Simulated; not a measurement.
Two structures of C2H8GaN, closed shell, reached by relaxing down either side of one saddle point (PBE0-D4/def2-TZVP). Energies are electronic, without zero-point energy. Program: an electronic-structure code. Basis: def2-TZVPP and def2-QZVPP. Cores are frozen in the correlated methods. Filled d shells of the heavier atoms are correlated. The def2 sets are not built for correlating such inner shells, so the correlated values are less sure here. Extrapolation: Hartree–Fock as exp(−7.88 √X), correlation as X^−2.97. First:

```
atom    x (Å)    y (Å)    z (Å)
 Ga1   0.5865   0.1796   0.6669
  C2   1.4502   1.8993   0.2838
  N3  -0.6513  -0.4408  -0.5150
  C4  -1.4060  -1.6679  -0.4379
  H5  -0.8681   0.1039  -1.3351
  H6   0.8391  -0.7520   1.9017
  H7   2.5326   1.7743   0.2022
  H8   1.2667   2.6087   1.0944
  H9   1.0829   2.3364  -0.6461
 H10  -1.2134  -2.3341  -1.2886
 H11  -2.4887  -1.4935  -0.3939
 H12  -1.1306  -2.2138   0.4677
```

Second:

Ga1  (0.362, -0.951, 1.429)
C2  (1.267, 2.167, -0.236)
N3  (-0.663, -1.152, 0.129)
C4  (-1.646, -1.932, -0.533)
H5  (0.545, 1.418, -0.566)
H6  (1.402, -0.375, 2.374)
H7  (2.256, 1.715, -0.157)
H8  (0.968, 2.563, 0.735)
H9  (1.303, 2.982, -0.958)
H10  (-1.319, -2.184, -1.551)
H11  (-2.587, -1.373, -0.633)
H12  (-1.888, -2.877, -0.033)
(Å)

(1) Which bonds change from the first to the second?

(2) Give the saddle point's structure and its height above each. (To be estimated.)

No T1 diagnostic of these runs exceeds 0.022. The restricted Hartree–Fock reference is unstable towards an unrestricted one at one or more of these structures. The end structure is not quite a true minimum (one mode of 72i cm⁻¹).

## Answers

(1) C₂H₈GaN ([CH3][NH][GaH][CH3]) → CH₄GaN ([CH3][N][GaH]) + CH₄; bonds formed: C2–H5; bonds broken: Ga1–C2, N3–H5.

(2) By the calculation: 3.336 eV above the first and 1.147 eV above the second (CCSD(T) at an estimated basis limit (MP2 extrapolated from triple and quadruple zeta, plus CCSD(T) − MP2 in triple zeta)).
```csv
atom,x (Å),y (Å),z (Å)
Ga1,0.6169,-0.2581,1.1332
C2,1.0522,1.6275,-0.0317
N3,-0.4983,-0.5586,-0.1867
C4,-1.4367,-1.5702,-0.5755
H5,0.1796,0.6918,-0.3972
H6,1.4748,-0.3169,2.4211
H7,2.1304,1.4629,-0.1122
H8,0.8432,2.3153,0.7928
H9,0.7670,2.1649,-0.9436
H10,-1.1855,-1.9806,-1.5631
H11,-2.4519,-1.1579,-0.6540
H12,-1.4918,-2.4201,0.1168
```

Labels in which every atom is bracketed show which atoms are joined, not bond orders.

For scale, one of the runs: CCSD(T)/def2-TZVPP, 253 basis functions, launched by `dft run in.yaml --threads 8 --pin off --events-out ev --progress --plain --max-ram 19148MiB`. Time: 29 s of wall clock on 8 CPU threads of an AMD EPYC 9R45; the host was shared. Peak host memory: 5.7 GiB.
